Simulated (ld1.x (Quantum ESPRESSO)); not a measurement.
Building the RRKJ potential for I (Z = 53) (PBE, scalar-relativistic).

I (Z = 53), norm-conserving RRKJ (Kleinman–Bylander form), made with ld1.x (Quantum ESPRESSO) 7.5 (PBE, scalar-relativistic). Core [Kr] 4d10, reference 5s2 5p4.5 (charge +0.5). Waves: 5s (bound): rc 1.80 bohr; 5p (bound): rc 2.10 bohr. Local part: all-electron potential smoothed inside 1.75 bohr (lloc = -1). Core correction: Bessel-smoothed model core, default radius (core density twice the valence density).

All-electron outer shells of the reference configuration (PBE, scalar-relativistic, ld1.x):

| shell | level (eV) | outermost node (bohr) | outermost maximum (bohr) |
| --- | --- | --- | --- |
| 4d | -54.87 | 0.35 | 0.78 |
| 5s | -21.70 | 0.88 | 1.70 |
| 5p | -11.09 | 0.96 | 2.00 |

Task: Does this generation succeed?

Result: No. ld1.x (Quantum ESPRESSO) 7.5 stopped with "compute_chi: n is too large": the Bessel-function wave could not be built (negative determinant in compute_phi), and the routine for χ then failed on it.

Cost: the run behind this lasted 0.08 s of wall time on one thread (processor not recorded).
